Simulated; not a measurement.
```yaml
crystal:
  periodic: [false, false, false]
  atoms:
    - {symbol: O, position_ang: [1.131954, -1.698796, -0.556752]}
    - {symbol: S, position_ang: [0.194467, -2.059649, -0.778944]}
    - {symbol: O, position_ang: [-0.040497, -2.621672, -0.799009]}
    - {symbol: N, position_ang: [-0.476620, -1.146174, -0.407871]}
    - {symbol: S, position_ang: [-1.442288, -1.424387, -0.510553]}
    - {symbol: O, position_ang: [-1.937913, -1.505263, -1.321132]}
    - {symbol: O, position_ang: [-2.115775, -0.483479, -0.175282]}
    - {symbol: C, position_ang: [-1.812839, -2.045568, 0.218317]}
    - {symbol: F, position_ang: [-1.685208, -2.334916, 1.060560]}
    - {symbol: F, position_ang: [-1.679960, -3.227838, -0.127107]}
    - {symbol: F, position_ang: [-2.602881, -2.269066, 0.351726]}
    - {symbol: C, position_ang: [0.111081, -1.828708, -2.230853]}
    - {symbol: F, position_ang: [1.005169, -1.887756, -2.201799]}
    - {symbol: F, position_ang: [-0.346840, -2.110531, -2.654762]}
    - {symbol: F, position_ang: [-0.199215, -0.828077, -2.409946]}
    - {symbol: C, position_ang: [-2.014030, 0.747285, 2.100631]}
    - {symbol: C, position_ang: [-1.553146, 1.457734, 1.369907]}
    - {symbol: C, position_ang: [-0.758318, 1.070373, 1.064231]}
    - {symbol: C, position_ang: [-0.440537, 0.317973, 0.896711]}
    - {symbol: S, position_ang: [0.476193, -0.034693, 0.376459]}
    - {symbol: C, position_ang: [1.254705, 0.716556, 0.731990]}
    - {symbol: C, position_ang: [1.423480, 0.912476, 1.771592]}
    - {symbol: C, position_ang: [1.892674, 1.518565, 2.147719]}
    - {symbol: C, position_ang: [3.022849, 1.624373, 1.378198]}
    - {symbol: C, position_ang: [2.618471, 1.288389, 0.687416]}
    - {symbol: C, position_ang: [2.275009, 0.823663, 0.259064]}
    - {symbol: S, position_ang: [2.353281, 0.315755, -0.852104]}
    - {symbol: C, position_ang: [1.044720, 0.644887, -1.283071]}
    - {symbol: C, position_ang: [1.129844, 0.997691, -1.884862]}
    - {symbol: C, position_ang: [0.242921, 1.035355, -2.559012]}
    - {symbol: C, position_ang: [-0.481454, 1.077388, -1.723015]}
    - {symbol: C, position_ang: [-0.419239, 0.618404, -0.942445]}
    - {symbol: C, position_ang: [0.344911, 0.510962, -0.750300]}
    - {symbol: C, position_ang: [-0.761882, -0.341584, 1.322564]}
    - {symbol: C, position_ang: [-1.442135, -0.176136, 1.778669]}
    - {symbol: H, position_ang: [-2.644134, 0.786255, 2.509532]}
    - {symbol: H, position_ang: [-1.818392, 2.180480, 1.617692]}
    - {symbol: H, position_ang: [-0.337320, 1.797458, 0.666674]}
    - {symbol: H, position_ang: [0.675030, 0.970062, 1.880504]}
    - {symbol: H, position_ang: [1.869765, 1.531351, 2.458879]}
    - {symbol: H, position_ang: [3.118251, 1.981525, 1.902675]}
    - {symbol: H, position_ang: [3.157042, 1.189946, 0.253559]}
    - {symbol: H, position_ang: [1.764211, 0.952798, -2.619971]}
    - {symbol: H, position_ang: [0.180844, 1.478414, -2.809127]}
    - {symbol: H, position_ang: [-1.259359, 1.227976, -1.969911]}
    - {symbol: H, position_ang: [-1.120410, 0.558928, -0.688906]}
    - {symbol: H, position_ang: [-0.638379, -0.962048, 1.485394]}
    - {symbol: H, position_ang: [-1.758265, -0.630548, 2.102968]}
basis:
  gaussian: {orbitals: 6-31G}
hamiltonian: {xc: {name: HF}}
correlation: {method: rpa}
accuracy: high
scf: {omitted_lower_state_checks: [starts]}
```

```sh
$ dft run in.yaml --threads 2 --pin off --events-out ev --progress --plain --max-ram 32768MiB --backend cuda --devices 0, --max-vram 18GiB
```

It prints (some lines left out):

```
Functional definition: HF
9028 factors; integrals over basis functions are off by at most 1.3e-8 eV
mean field evaluation 1: about -88640.1703 eV, gradient 2.0e2 eV
mean field evaluation 2: about -88640.6549 eV, gradient 2.0e2 eV
mean field evaluation 4: about -88711.2131 eV, gradient 8.5e1 eV
mean field evaluation 8: about -88739.4058 eV, gradient 4.5e0 eV
mean field evaluation 16: about -88739.4864 eV, gradient 1.7e-6 eV
mean field -88739.48638817 eV, -3261.1159749809 hartree, gradient 2.3e-8 eV, S^2 0.000000; 0 other end points of the search recorded, 0 dependent functions left out
51 core orbitals not correlated: weight in the atoms' cores, before any rotation towards them, 0.997 or more for the frozen orbitals, at most 0.001 for the correlated occupied ones
reference -88739.48638817 eV, -3261.1159749809 hartree; 94, 94 occupied and 212, 212 virtual orbitals, 9028 factors
Total energy: -88820.73012774 eV, -3264.1016273411 hartree
Checks for a lower state left out: starts
```

Task: Something in this input is off. What?

Result: The geometry is squeezed to about two thirds of its size. The run converged. The result belongs to that input, not to the species as meant.

Timing: the run behind this (48 atoms in its input) needed 33 s of wall time on one NVIDIA H100 GPU, with 2 threads of AMD EPYC 7R13. The host and GPU were shared, so the time is rough. The program was a development build.
